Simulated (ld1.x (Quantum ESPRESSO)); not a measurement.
# Building the TM potential for bismuth (BLYP, scalar-relativistic).

ld1.x (Quantum ESPRESSO) 7.5 was run on this input:

```
&input
   title='Bi', zed=83., rel=1, dft='BLYP', iswitch=3,
   config='[Xe] 4f14 5d10 6s1 6p4',
   nld=3, rlderiv=1.80, eminld=-9.0, emaxld=5.0, deld=0.04
 /
 &inputp
   pseudotype=2, tm=.true., lloc=0,
   nlcc=.true., new_core_ps=.true.,
   file_pseudopw='Bi.UPF', file_wfcaegen='ae.wfc', file_wfcncgen='nc.wfc', file_beta='beta', file_chi='chi'
 /
3
5P  2  1   6.00   0.00  0.95  0.95  0.0
5D  3  2  10.00   0.00  1.65  1.65  0.0
6S  1  0   1.00   0.00  1.40  1.40  0.0
 &test
   configts(1)='5p6 5d10 6s1 6p4'
 /
```

Command:

```bash
ld1.x < Bi.in > Bi.out
```

Output (shortened: banner, matrices, multipoles, cross overlaps and the repeated all-electron block are left out):

```
Program LD1 v.7.5
     --------------------------- All-electron run ----------------------------

     Bi
     scalar relativistic calculation

     atomic number is 83.00
     dft =BLYP   lsd =0 sic =0 latt =0  beta=0.20 tr2=1.0E-14
     Exchange-correlation= BLYP
                           (   1   3   1   3   0   0   0)
     mesh =1283 r(mesh) = 100.09897 a.u. xmin = -7.00 dx = 0.01250
     1 Ry =  13.60569312 eV, c = 137.03599908

     n l     nl                  e(Ry)          e(Ha)          e(eV)
     1 0     1S 1( 2.00)     -6666.2401     -3333.1200    -90698.8164
     2 0     2S 1( 2.00)     -1197.8285      -598.9142    -16297.2868
     2 1     2P 1( 6.00)     -1024.4254      -512.2127    -13938.0178
     3 0     3S 1( 2.00)      -289.2133      -144.6067     -3934.9474
     3 1     3P 1( 6.00)      -239.6915      -119.8457     -3261.1686
     4 0     4S 1( 2.00)       -66.4523       -33.2262      -904.1302
     4 1     4P 1( 6.00)       -50.2319       -25.1160      -683.4403
     3 2     3D 1(10.00)      -190.0219       -95.0110     -2585.3798
     5 0     5S 1( 2.00)       -11.7133        -5.8566      -159.3671
     5 1     5P 1( 6.00)        -7.1548        -3.5774       -97.3463
     4 2     4D 1(10.00)       -31.7158       -15.8579      -431.5153
     4 3     4F 1(14.00)       -11.3264        -5.6632      -154.1039
     5 2     5D 1(10.00)        -2.0913        -1.0457       -28.4543
     6 0     6S 1( 1.00)        -1.1319        -0.5660       -15.4006
     6 1     6P 1( 4.00)        -0.3748        -0.1874        -5.0996

     final scf error:  3.9E-15 reached in  28 iterations

     Etot =  -43062.984657 Ry,  -21531.492328 Ha, -585901.754203 eV

     Ekin =   48867.743192 Ry,   24433.871596 Ha,  664879.517489 eV
     Encl = -107653.321875 Ry,  -53826.660937 Ha,-1464698.061098 eV
     Eh   =   16513.657104 Ry,    8256.828552 Ha,  224679.750898 eV
     Exc  =    -791.063079 Ry,    -395.531539 Ha,  -10762.961492 eV

     normalization and overlap integrals

     s(1S/1S) =  1.000000  <r> =   0.0158  <r2> =    0.0003  r(max) =   0.0096
     s(2S/2S) =  1.000000  <r> =   0.0665  <r2> =    0.0052  r(max) =   0.0561
     s(2P/2P) =  1.000000  <r> =   0.0605  <r2> =    0.0045  r(max) =   0.0471
     s(3S/3S) =  1.000000  <r> =   0.1716  <r2> =    0.0337  r(max) =   0.1582
     s(3P/3P) =  1.000000  <r> =   0.1737  <r2> =    0.0350  r(max) =   0.1582
     s(4S/4S) =  1.000000  <r> =   0.3770  <r2> =    0.1604  r(max) =   0.3565
     s(4P/4P) =  1.000000  <r> =   0.4026  <r2> =    0.1841  r(max) =   0.3748
     s(3D/3D) =  1.000000  <r> =   0.1575  <r2> =    0.0290  r(max) =   0.1295
     s(5S/5S) =  1.000000  <r> =   0.8304  <r2> =    0.7721  r(max) =   0.7739
     s(5P/5P) =  1.000000  <r> =   0.9475  <r2> =    1.0116  r(max) =   0.8553
     s(4D/4D) =  1.000000  <r> =   0.4225  <r2> =    0.2059  r(max) =   0.3795
     s(4F/4F) =  1.000000  <r> =   0.4411  <r2> =    0.2322  r(max) =   0.3434
     s(5D/5D) =  1.000000  <r> =   1.2304  <r2> =    1.7517  r(max) =   1.0316
     s(6S/6S) =  1.000000  <r> =   2.1423  <r2> =    5.1914  r(max) =   1.8564
     s(6P/6P) =  1.000000  <r> =   2.9723  <r2> =   10.2251  r(max) =   2.4137

     ------------------------ End of All-electron run ------------------------

     --------------------- Generating NC pseudopotential ---------------------

      Generating local pot.: lloc=0, matching radius rcloc =   1.4000

      Computing core charge for nlcc:

       r > 0.69 : true rho core
      Core charge pseudized with two Bessel functions
      Integrated core pseudo-charge :  34.76

      Wfc   5P  rcut= 0.957  Using Troullier-Martins method

      Wfc   5D  rcut= 1.659  Using Troullier-Martins method

     ------------------- End of pseudopotential generation -------------------

     Computing logarithmic derivative in   1.79936
     Computing logarithmic derivative in   1.79936
     Computing the partial wave expansion
       no projector for channel:   0
     R is outside the sphere for l=    1 j= 0.00
     R is outside the sphere for l=    2 j= 0.00

     ---------------------- Testing the pseudopotential ----------------------

     Bi
     scalar relativistic calculation

     atomic number is 83.00   valence charge is 21.00
     dft =BLYP   lsd =0 sic =0 latt =0  beta=0.20 tr2=1.0E-14
     mesh =1283 r(mesh) = 100.09897 xmin = -7.00 dx = 0.01250

     n l     nl             e AE (Ry)        e PS (Ry)    De AE-PS (Ry)
     2 1     5P   1( 6.00)       -7.15482       -7.15501        0.00018
     3 2     5D   1(10.00)       -2.09135       -2.09136        0.00001
     1 0     6S   1( 1.00)       -1.13193       -1.13190       -0.00002
     3 1     6P   1( 4.00)       -0.37481       -0.29413       -0.08068  !

     eps = 9.6E-15  iter = 16

     Etot =  -43062.984657 Ry,  -21531.492328 Ha, -585901.754203 eV
     Etotps =  -475.828442 Ry,    -237.914221 Ha,   -6473.975758 eV

     Ekin =     120.831881 Ry,      60.415941 Ha,    1644.001494 eV
     Encl =    -419.486722 Ry,    -209.743361 Ha,   -5707.407603 eV
     Ehrt =     272.360238 Ry,     136.180119 Ha,    3705.649814 eV
     Ecxc =    -180.185486 Ry,     -90.092743 Ha,   -2451.548434 eV
     (Ecc =    -143.031086 Ry,     -71.515543 Ha,   -1946.037070 eV)
     Epseu=    -269.348353 Ry,    -134.674176 Ha,   -3664.671030 eV

     ---------------------- End of pseudopotential test ----------------------
```

The potential misses its own reference levels by up to 1.1 eV, so it is not fit for use. ld1.x takes every shell without a wave as core, so the model core holds the 6p electrons as well and exchange and correlation see them twice. This cancels in the reference configuration, but the file is broken for other ones, and its errors say nothing about a proper core correction.

Generation and configuration tests took about 1.9 s on one core of a shared server CPU.
